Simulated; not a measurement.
Input file:

```yaml
crystal:
  periodic: [false, false, false]
  atoms:
    - { symbol: Ga, position_ang: [0.082802, -0.185951, 0.308837] }
    - { symbol: H, position_ang: [0.163382, -0.275429, 1.887166] }
    - { symbol: O, position_ang: [1.649169, -0.25979, -0.599435] }
    - { symbol: H, position_ang: [2.422077, -0.348476, -0.012841] }
    - { symbol: C, position_ang: [-1.478938, 0.000173, -0.868361] }
    - { symbol: H, position_ang: [-2.202418, -0.821719, -0.694448] }
    - { symbol: H, position_ang: [-2.004594, 0.955359, -0.665427] }
    - { symbol: H, position_ang: [-1.158481, -0.016069, -1.927693] }
basis:
  gaussian: { orbitals: def2-SVP }
hamiltonian:
  xc: pbe
  dispersion: d4
neb:
  order_check: false
  images: 5
  f_tol: 0.05
  max_iterations: 60
  final_atoms:
    - { symbol: Ga, position_ang: [-0.96956864, -0.81423454, 1.01430156] }
    - { symbol: H, position_ang: [1.89447, -0.4335778, 0.92597359] }
    - { symbol: O, position_ang: [1.17745814, 0.12037121, 0.56228832] }
    - { symbol: H, position_ang: [1.32279378, 0.13025193, -0.4045901] }
    - { symbol: C, position_ang: [-1.42469711, -0.09512989, -0.8838986] }
    - { symbol: H, position_ang: [-2.49024932, -0.25898437, -1.15736077] }
    - { symbol: H, position_ang: [-1.22695402, 0.9993866, -0.96134648] }
    - { symbol: H, position_ang: [-0.81025383, -0.59998514, -1.66756953] }
  initial_path:
    images:
      - { positions_ang: [[0.082802, -0.185951, 0.308837], [0.163382, -0.275429, 1.887166], [1.649169, -0.25979, -0.599435], [2.422077, -0.348476, -0.012841], [-1.478938, 0.000173, -0.868361], [-2.202418, -0.821719, -0.694448], [-2.004594, 0.955359, -0.665427], [-1.158481, -0.016069, -1.927693]] }
      - { positions_ang: [[0.05252672, -0.12981783, 0.21039617], [0.45899665, -0.21772002, 1.73470492], [1.74820677, -0.16715719, -0.27070768], [2.3749124, -0.53447093, 0.0432819], [-1.5560106, 0.00351001, -0.91142765], [-2.21509886, -0.86604894, -0.74854177], [-2.11896445, 0.91684046, -0.65260677], [-1.27156963, 0.04296244, -1.97730112]] }
      - { positions_ang: [[0.02225145, -0.07368467, 0.11195533], [0.75461129, -0.16001104, 1.58224384], [1.84724454, -0.07452439, 0.05801964], [2.3277478, -0.72046585, 0.0994048], [-1.63308321, 0.00684702, -0.9544943], [-2.22777971, -0.91037888, -0.80263554], [-2.2333349, 0.87832191, -0.63978653], [-1.38465826, 0.10199388, -2.02690925]] }
      - { positions_ang: [[-0.00802383, -0.0175515, 0.0135145], [1.05022594, -0.10230206, 1.42978277], [1.94628232, 0.01810842, 0.38674696], [2.2805832, -0.90646078, 0.1555277], [-1.71015581, 0.01018403, -0.99756094], [-2.24046057, -0.95470882, -0.85672932], [-2.34770536, 0.83980337, -0.6269663], [-1.4977469, 0.16102533, -2.07651737]] }
      - { positions_ang: [[-0.32853876, -0.28311252, 0.34711019], [1.33164063, -0.2127273, 1.26184638], [1.69000759, 0.05219602, 0.44526075], [1.96132006, -0.56088988, -0.03117823], [-1.61500291, -0.02492061, -0.95967349], [-2.32372348, -0.72280067, -0.9569398], [-1.97412158, 0.89299778, -0.73842636], [-1.26858254, -0.09264483, -1.94020142]] }
      - { positions_ang: [[-0.6490537, -0.54867353, 0.68070587], [1.61305531, -0.32315255, 1.09390998], [1.43373287, 0.08628362, 0.50377453], [1.64205692, -0.21531898, -0.21788416], [-1.51985001, -0.06002525, -0.92178604], [-2.4069864, -0.49089252, -1.05715029], [-1.6005378, 0.94619219, -0.84988642], [-1.03941819, -0.34631498, -1.80388547]] }
      - { positions_ang: [[-0.96956864, -0.81423454, 1.01430156], [1.89447, -0.4335778, 0.92597359], [1.17745814, 0.12037121, 0.56228832], [1.32279378, 0.13025193, -0.4045901], [-1.42469711, -0.09512989, -0.8838986], [-2.49024932, -0.25898437, -1.15736077], [-1.22695402, 0.9993866, -0.96134648], [-0.81025383, -0.59998514, -1.66756953]] }
```

Launched with:

```bash
$ dft run input.yaml --threads 2 --pin off --max-ram 3072MiB --backend cpu --events-out ev --progress --plain --runs-dir out
```

Hardware: 2 threads of Arm Neoverse V1, with other jobs on the host.

Roughly how long does this run take, and how much memory?

71 s, with a peak of 0.12 GiB, for 11 band iterations.
